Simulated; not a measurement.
Cm4+, configuration [Rn] 5f6 (the NIST ground configuration). All-electron calculation, scalar-relativistic Kohn-Sham, PBE, spin-polarised, spherical densities, point nucleus; open shells are filled with parallel spins first (spin-orbit coupling, left out, can overturn this in heavy ions). Program: a radial shooting solver on a logarithmic mesh with Libxc functionals.

Normalised radial functions P(r) = r R(r), r in bohr:

r         6s down  6p down  5f down
0.001681   0.1055   0.0061   0.0000
0.002241   0.1202   0.0096   0.0000
0.003014   0.1334   0.0151   0.0000
0.004019   0.1415   0.0234   0.0000
0.005404   0.1405   0.0362   0.0000
0.007208   0.1246   0.0542   0.0001
0.009613   0.0882   0.0789   0.0002
0.01292    0.0250   0.1111   0.0004
0.01724   -0.0587   0.1453   0.0012
0.02318   -0.1501   0.1731   0.0034
0.03091   -0.2077   0.1739   0.0087
0.04156   -0.1823   0.1223   0.0220
0.05543   -0.0428   0.0068   0.0508
0.07452    0.1728  -0.1496   0.1101
0.0994     0.2963  -0.2432   0.2097
0.1326     0.1585  -0.1592   0.3476
0.1782    -0.2122   0.1164   0.4820
0.2377    -0.4095   0.3342   0.5066
0.3196    -0.0794   0.1893   0.3105
0.4263     0.4722  -0.2574  -0.1084
0.5731     0.4969  -0.5004  -0.6174
0.7644    -0.2019  -0.1401  -0.9468
1.028     -0.9270   0.5470  -0.9738
1.371     -1.0118   0.9293  -0.7695
1.828     -0.6208   0.8105  -0.4853
2.458     -0.2176   0.4266  -0.2322
3.278     -0.0432   0.1382  -0.0822
4.408     -0.0037   0.0225  -0.0175

6s down: eigenvalue -92.844 eV, 5 radial nodes at r = 0.0142, 0.0590, 0.152, 0.333, 0.714 bohr, <r> = 1.33 bohr, 90 % of the charge inside 1.88 bohr. 6p down: eigenvalue -61.737 eV, 4 radial nodes at r = 0.0562, 0.159, 0.364, 0.814 bohr, <r> = 1.62 bohr, 90 % of the charge inside 2.31 bohr. 5f down (empty): eigenvalue -43.854 eV, 1 radial node at r = 0.400 bohr, <r> = 1.16 bohr, 90 % of the charge inside 1.83 bohr.

Run time: the run behind this took 0.37 s (wall time) on one thread (processor not recorded).
